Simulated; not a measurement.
Sc, 21 electrons, occupied as [Ar] 3d1 4s2 (the NIST ground configuration). Calculated with a radial shooting solver on a logarithmic mesh with Libxc functionals: scalar-relativistic Kohn-Sham, r2SCAN, spin-polarised, spherical densities, finite nucleus; open shells are filled with parallel spins first; meta-GGA in the generalised Kohn-Sham scheme; Fermi nuclear charge, rms radius 3.5459 fm.

Normalised radial functions P(r) = r R(r), r in bohr:

```
   r/bohr * 3d up, o 3d down (the largest magnitude, 0.709, reaches the edge; | marks zero, & curves that meet)
 0.004726 &
 0.007107 &
  0.01069 &
  0.01607 &
  0.02436 &
  0.03664 &
   0.0551 &
  0.08285 |&
   0.1246 |  &
   0.1874 |      &
   0.2818 |               &
   0.4237 |                           o*
   0.6372 |                                          o*
   0.9582 |                                                    o *
    1.441 |                                                  o *
    2.184 |                                      o*
    3.285 |                       * o
     4.94 |          *  o
    7.428 |  * o
    11.17 *o
```

3d up: eigenvalue -3.418 eV, 0 radial nodes, <r> = 1.84 bohr, 90 % of the charge inside 3.32 bohr. 3d down (empty): eigenvalue -2.454 eV, 0 radial nodes, <r> = 1.98 bohr, 90 % of the charge inside 3.72 bohr.

Run time: the run behind this took 0.17 s of wall time on one thread (processor not recorded).
